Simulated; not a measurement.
Reaction (redistribution): `COB(C)O[SiH3]` + `C[O][Ga]([OH])[Br]` → `COB(C)OC` + `[OH][Ga]([Br])[O][SiH3]`

Computed with an electronic-structure code on PBE0-D4/def2-TZVP structures; ΔE is electronic, products minus reactants. CCSD(T)/CBS is the MP2 limit (def2-TZVPP, def2-QZVPP) plus CCSD(T) − MP2 in def2-TZVPP, frozen cores. Functionals use def2-TZVPP. For Br, Ga outer-core shells are correlated without core-valence functions, which leaves a few kJ/mol of doubt a bond. Scalar relativity is left out up to krypton. One conformer a species, not always the lowest.

| level | ΔE (eV) |
| --- | --- |
| PBE-D4 | -0.13 |
| r2SCAN | -0.16 |

Q: What does CCSD(T)/CBS give? (An estimate is asked.)

A: the program gave: -0.17 eV. The listed levels differ from it by 0.04, 0.01 eV.

Largest T1 diagnostic among the species: 0.012.

In def2-TZVPP, CCSD(T) changes the Hartree–Fock value by +0.03 eV (the triples alone add +0.01 eV) and MP2 changes it by +0.03 eV.

CCSD(T)/CBS has its own doubt, a few kJ/mol and more with outer-core shells, so smaller differences from it don't rank the levels.

Wall-clock times of runs on species here: PBE0-D4/def2-TZVP vibrational analysis (2 runs), 56 s to 9.2 min each. They ran on one NVIDIA H100 GPU, with 2 threads of AMD EPYC 7R13 (where recorded). Some shared hosts and GPUs; development build.
